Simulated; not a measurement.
Lr+, configuration [Hg] 5f14 6p5 7s2 7p1 (not the ground configuration). Method: non-relativistic Kohn-Sham, PBE, spin-polarised, spherical densities, point nucleus; open shells are filled with parallel spins first (spin-orbit coupling, left out, can overturn this in heavy ions); relativity is left out, which matters for an element this heavy; computed with a radial shooting solver on a logarithmic mesh with Libxc functionals.

Normalised radial functions P(r) = r R(r), r in bohr:

r         6p down    7p up
0.002095   0.0044   0.0015
0.003413   0.0109   0.0038
0.005515   0.0254   0.0088
0.008984   0.0560   0.0195
0.01464    0.1087   0.0378
0.02365    0.1660   0.0577
0.03853    0.1516   0.0527
0.06277   -0.0429  -0.0150
0.1014    -0.2432  -0.0845
0.1653     0.0469   0.0168
0.2692     0.3143   0.1083
0.4351    -0.3412  -0.1206
0.7087    -0.1870  -0.0503
1.155      0.8306   0.2774
1.866      0.7525   0.0143
3.04       0.1893  -0.5125
4.952      0.0113  -0.4612
8.002      0.0001  -0.1090
13.04      0.0000  -0.0045

6p down: eigenvalue -40.268 eV, 4 radial nodes at r = 0.0580, 0.158, 0.352, 0.772 bohr, <r> = 1.58 bohr, 90 % of the charge inside 2.27 bohr. 7p up: eigenvalue -8.090 eV, 5 radial nodes at r = 0.0580, 0.158, 0.350, 0.756, 1.89 bohr, <r> = 4.14 bohr, 90 % of the charge inside 5.91 bohr.

Time and hardware: the calculation behind this took 0.24 s (wall time) on one thread (processor not recorded).
